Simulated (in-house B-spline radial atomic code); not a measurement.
Ionising the bohrium ion Bh⁸²⁺ with different functionals

Computed with a radial B-spline atomic code at the basis-set limit: scalar-relativistic (spin-free X2C) Hamiltonian, Fermi nucleus of rms radius 5.97332 fm, spin-polarised at highest spin, spherical fractional occupations for the functionals. The ionisation energy is the difference of two self-consistent energies, [Ar] 3d7 → [Ar] 3d6, without Breit or QED terms; ε is the level of the shell that loses the electron (its least bound occupied spin orbital). There is no spin-orbit coupling in this Hamiltonian.

Hybrids are left out here: with spherical fractional occupations of an open shell their exact exchange keeps a self-interaction that integer-occupation calculations don't have.

| method | rung | ΔSCF (eV) | -ε(3d) (eV) |
| --- | --- | --- | --- |
| LDA exchange-only | LDA | 11706.3 | 11602.6 |
| OLYP | GGA | 11719.6 | 11616.4 |
| M06-L | meta-GGA | 11712.0 | 11610.5 |
| SCAN | meta-GGA | 11710.7 | 11609.1 |

(1) How do they compare with the NIST value?

## Answers

(1) NIST lists 11560 eV ± 170 (tabulated theory, ground level to ground level). Errors run from +146.3 to +159.6 eV; all lie within about twice that uncertainty, so the table can't rank the methods.

Cost: 4 timed runs behind this needed 0.14 to 0.31 s of wall time each, on one thread (processor not recorded).
